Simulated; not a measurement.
Problem. All-electron atom: the dubnium ion Db3+ in [Rn] 5f14 6d2 (the NIST ground configuration). Method: Dirac Kohn-Sham, exchange-only PBE, spin-unpolarised, spherical densities, finite nucleus; open shells fill j = l - 1/2 first; Fermi nuclear charge, rms radius 5.96 fm (estimated from 0.836 A^(1/3) + 0.57 fm); computed with a radial shooting solver on a logarithmic mesh with Libxc functionals. Some entries of the table are withheld. Estimate them.

orbital,occ.,eigenvalue (hartree),<r^2> (bohr^2),r(max) (bohr)
1s1/2,2,-5920.398,0.0001759,0.006218
2s1/2,2,-1167.218,0.002528,0.03911
2p1/2,2,-1133.398,0.001673,0.02654
2p3/2,4,-855.1437,0.002825,0.03734
3s1/2,2,-307.3215,0.01652,0.1116
3p1/2,2,-291.2087,0.01457,0.1021
3p3/2,4,-224.9350,0.02056,0.1232
3d3/2,4,-199.6692,0.01516,(1)
3d5/2,6,-187.4705,0.01671,(2)
4s1/2,2,-84.89862,0.07478,(3)
4p1/2,2,-77.22083,0.07317,0.2417
4p3/2,4,-58.84141,0.09803,0.2809
4d3/2,4,-46.80358,0.09432,0.2671
4d5/2,6,-43.64662,0.1017,0.2777
4f5/2,6,-27.79152,0.08960,0.2295
4f7/2,8,-26.88995,0.09291,0.2340
5s1/2,2,-21.03223,0.2982,0.4976
5p1/2,2,(4),(5),0.5050
5p3/2,4,(6),(7),0.5814
5d3/2,4,-7.97845,0.4943,0.6089
5d5/2,6,-7.25432,0.5361,0.6319
6s1/2,2,-3.98188,1.383,1.025
6p1/2,2,-2.93645,1.664,1.096
6p3/2,4,-2.09670,2.440,1.308
5f5/2,6,-1.84124,0.9367,0.7158
5f7/2,8,-1.71852,0.9950,0.7310
6d3/2,2,-0.99373,4.799,(8)
6d5/2,0,-0.93603,5.341,(9)

Solution. 
(1) 3d3/2 r(max) (bohr): 0.09369
(2) 3d5/2 r(max) (bohr): 0.09903
(3) 4s1/2 r(max) (bohr): 0.2470
(4) 5p1/2 eigenvalue (hartree): -17.74585
(5) 5p1/2 <r^2> (bohr^2): 0.3139
(6) 5p3/2 eigenvalue (hartree): -12.77564
(7) 5p3/2 <r^2> (bohr^2): 0.4205
(8) 6d3/2 r(max) (bohr): 1.690
(9) 6d5/2 r(max) (bohr): 1.787

Time and hardware: the run behind this took 0.23 s (wall time) on one thread (processor not recorded).
